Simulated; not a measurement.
Input file for fluoronium with 1 HF (F2H3), SMILES F.[FH2+] (of its parts, which are bonded in the computed structure), charge +1, multiplicity 1, PBE0/def2-TZVPD. Coordinates come from a ωB97X-D3(BJ)/def2-TZVP optimisation.

Input:
```yaml
crystal:
  periodic: [false, false, false]
  atoms:
    - {symbol: F, position_ang: [0.10975460, -1.14713108, -0.00000000]}
    - {symbol: H, position_ang: [-0.67660967, -1.67471187, 0.00000000]}
    - {symbol: H, position_ang: [0.00000000, 0.00000000, 0.00000000]}
    - {symbol: F, position_ang: [-0.10975460, 1.14713108, 0.00000000]}
    - {symbol: H, position_ang: [0.67660967, 1.67471187, -0.00000000]}
basis:
  gaussian:
    orbitals: def2-TZVPD
hamiltonian:
  xc: {name: PBE0}
total_charge: 1
```

Program output:

```
WARN dft: RAYON_NUM_THREADS=1 ignored (pool sized by the plan → 1); use --threads N
Functional definition: PBE0
integrals: 0.02 GiB planned
547 factors; their error is unknown
mean field: 0.24 GiB planned
mean field evaluation 1: about -5460.8743 eV, gradient 8.9e1 eV
mean field evaluation 2: about -5453.0743 eV, gradient 1.2e2 eV
mean field evaluation 4: about -5470.5516 eV, gradient 3.6e-1 eV
mean field evaluation 8: about -5470.5658 eV, gradient 3.5e-3 eV
mean field -5470.56581597 eV, -201.0395856544 hartree, gradient 9.8e-6 eV, S^2 0.000000; 0 other end points of the search recorded, 0 dependent functions left out
reference -5470.56584910 eV, -201.0395868716 hartree; 10, 10 occupied and 97, 97 virtual orbitals, 547 factors
Total energy: -5470.56584910 eV, -201.0395868716 hartree
```

Self-consistency was reached.
